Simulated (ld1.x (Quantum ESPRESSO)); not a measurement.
Building the ultrasoft potential for Al (revPBE, scalar-relativistic).

aluminium (Al), ultrasoft, made with ld1.x (Quantum ESPRESSO) 7.5 (revPBE, scalar-relativistic). Core [He], reference 2s2 2p6 3s2 3p0.5 (charge +0.5). Waves: 2s (bound): rcut 0.85, rcutus 0.90 bohr; 3s (bound): rcut 0.85, rcutus 0.90 bohr; 2p (bound): rcut 0.90, rcutus 1.10 bohr; 3p (bound): rcut 0.90, rcutus 1.10 bohr; 3d channel at 1.2 Ry: rcut 0.90, rcutus 1.10 bohr; 3d channel at 0.35 Ry: rcut 0.90, rcutus 1.10 bohr. Local part: all-electron potential smoothed inside 0.70 bohr (lloc = -1). Core correction: Bessel-smoothed model core inside 0.40 bohr. Augmentation charge: built from norm-conserving waves at rcut, not smoothed further.

All-electron outer shells of the reference configuration (revPBE, scalar-relativistic, ld1.x):

| shell | level (eV) | outermost node (bohr) | outermost maximum (bohr) |
| --- | --- | --- | --- |
| 2s | -112.12 | 0.16 | 0.50 |
| 2p | -73.46 | – | 0.43 |
| 3s | -11.06 | 0.80 | 2.06 |
| 3p | -5.69 | 0.82 | 2.52 |

Results:

```
Largest excitation error                  : +5034 meV (all-electron minus pseudo) for 2s2 2p6 3s0 3p0, out of 7 test configurations
Lowest eigenvalue of the overlap operator : 0.18 (p channel)
```

A Bessel basis up to 400 Ry misses an occupied level by 1.98 Ry, so cutoffs and ghosts were not judged. The potential misses its own reference levels by up to 3.6 eV, so it is not fit for use.

Generation and tests took about 2.9 s on one core of a shared server CPU.
